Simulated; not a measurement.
Reactions of FH8NSi3, SMILES `F[SiH2]N[SiH2][SiH3]`.

Gas-phase electronic energies from the program, PBE0-D4/def2-TZVP geometries. CBS: MP2 limit from def2 TZ/QZ plus the TZ coupled-cluster correction, frozen cores. This one scheme is used for every species. Functionals use def2-TZVPP. B3LYP here is the variant with VWN-RPA as its local correlation; programs differ in this. Elements past krypton have def2 core potentials. For Br, I, In outer-core shells are correlated without core-valence functions, which leaves a few kJ/mol of doubt a bond. Scalar relativity is left out up to krypton. One conformer a species, not always the lowest.

| reaction | CCSD(T)/CBS(def2) (kcal/mol) |
| --- | --- |
| `F[SiH2]N[SiH2][SiH3]` + NH₃ → `N[SiH3]` + `F[SiH2]N[SiH3]` | -10.5 |
| `F[SiH2]N[SiH2][SiH3]` + `BC[SiH2]Cl` → `BC([SiH3])[SiH2]Cl` + `F[SiH2]N[SiH3]` | -5.1 |
| `F[SiH2]N[SiH2][SiH3]` + HI → `F[SiH2]I` + `N[SiH2][SiH3]` | ? |
| `F[SiH2]N[SiH2][SiH3]` + `[OH][InH][Br]` → `[SiH3][O][InH][Br]` + `F[SiH2]N[SiH3]` | -26.7 |
| `F[SiH2]N[SiH2][SiH3]` + `CO[SiH2][SiH3]` → `F[SiH2]O[SiH2][SiH3]` + `CN[SiH2][SiH3]` | ? |
| `F[SiH2]N[SiH2][SiH3]` + `[SiH3]I` → `[SiH3][SiH2]I` + `F[SiH2]N[SiH3]` | -2.4 |
| `F[SiH2]N[SiH2][SiH3]` + CH₃OH → `CO[SiH2]F` + `N[SiH2][SiH3]` | -7.6 |
| `F[SiH2]N[SiH2][SiH3]` + `C[SiH2]N` → `C[SiH2]N[SiH2]F` + `N[SiH2][SiH3]` | ? |
| `F[SiH2]N[SiH2][SiH3]` + `CN[SiH](O)O` → `O[SiH](O)N[SiH2]F` + `CN[SiH2][SiH3]` | 0.8 |
| `F[SiH2]N[SiH2][SiH3]` + `CSS` → `CSS[SiH2][SiH3]` + `N[SiH2]F` | -3.5 |

Fill in the missing values. (Estimate.)

Computed: `F[SiH2]N[SiH2][SiH3]` + HI → `F[SiH2]I` + `N[SiH2][SiH3]`: -1.1 kcal/mol; `F[SiH2]N[SiH2][SiH3]` + `CO[SiH2][SiH3]` → `F[SiH2]O[SiH2][SiH3]` + `CN[SiH2][SiH3]`: -14.6 kcal/mol; `F[SiH2]N[SiH2][SiH3]` + `C[SiH2]N` → `C[SiH2]N[SiH2]F` + `N[SiH2][SiH3]`: -0.6 kcal/mol.

Largest T1 diagnostic: 0.014, for `[OH][InH][Br]`.

Wall-clock times of runs on species here (2 to 13 atoms): PBE0-D4/def2-TZVPP single point (25 runs), 0.35 to 14 s each on 2 to 4 threads, plus one NVIDIA H100 GPU for one of the runs; PBE0-D4/def2-TZVP vibrational analysis (17 runs), 3.6 s to 2.9 min each on 2 to 4 threads, plus one NVIDIA H100 GPU for one of the runs. They ran on various AMD EPYC, Arm Neoverse and Intel Xeon processors (where recorded). Some hosts and some GPUs were shared, and the program was a development build.
